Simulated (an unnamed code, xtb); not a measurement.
**Two isomers of C3H6Si**

Structure X is `CC#C[SiH3]`, a singlet and structure Y is `C#CC[SiH3]`, a singlet. Both are isolated molecules in the gas phase, relaxed with PBE-D3(BJ)/def2-SVP.

Quicker runs give these differences E(Y) − E(X): GFN2-xTB +8.5 kcal/mol; HF/STO-3G +12.6 kcal/mol (at GFN2-xTB geometries); r2SCAN-D4/def2-SVP +11.7 kcal/mol (at GFN2-xTB geometries).

Estimate E(Y) − E(X) at the level CCSD(T)/def2-SVP + ΔMP2/def2-TZVPP.

Calculated at CCSD(T)/def2-SVP + ΔMP2/def2-TZVPP: E(Y) − E(X) = +10.9 kcal/mol, so structure X lies lower.

How the difference moves with the method:

| level | geometry | E(Y) − E(X) (kcal/mol) | departure from the last row (kcal/mol) | job, with rough time for the two |
| --- | --- | --- | --- | --- |
| GFN2-xTB | GFN2-xTB | +8.5 | −2.3 | optimisation |
| HF/STO-3G | GFN2-xTB | +12.6 | +1.7 | single point, 0.3 s |
| r2SCAN-D4/def2-SVP | GFN2-xTB | +11.7 | +0.8 | single point, 2.6 s |
| PBE-D3(BJ)/def2-SVP | PBE-D3(BJ)/def2-SVP | +10.6 | −0.3 | optimisation, 17 s |
| HF/def2-SVP | PBE-D3(BJ)/def2-SVP | +12.4 | +1.5 | part of the CCSD(T) run |
| MP2/def2-SVP | PBE-D3(BJ)/def2-SVP | +11.0 | +0.2 | part of the CCSD(T) run |
| CCSD(T)/def2-SVP | PBE-D3(BJ)/def2-SVP | +10.9 | 0.0 | single point |
| CCSD(T)/def2-SVP + ΔMP2/def2-TZVPP | PBE-D3(BJ)/def2-SVP | +10.9 |  | single point, 21 s |

As drawn, both hold the same kinds of bond in the same numbers. Structure X has 1 methyl group, Y 0.

The levels shown agree on the order. The largest departure from CCSD(T)/def2-SVP + ΔMP2/def2-TZVPP is that of GFN2-xTB, 2.3 kcal/mol. A small imaginary or near-zero mode remains, so no thermal terms are given. The last row adds to CCSD(T) the change of the MP2 difference between the two basis sets, here 0.0 kcal/mol.

The correlated steps freeze 8 core orbitals. Programs: unnamed code, xtb 6.7.1; the last row on 2 threads of Intel(R) Xeon(R) Processor @ 2.70GHz on a shared host.
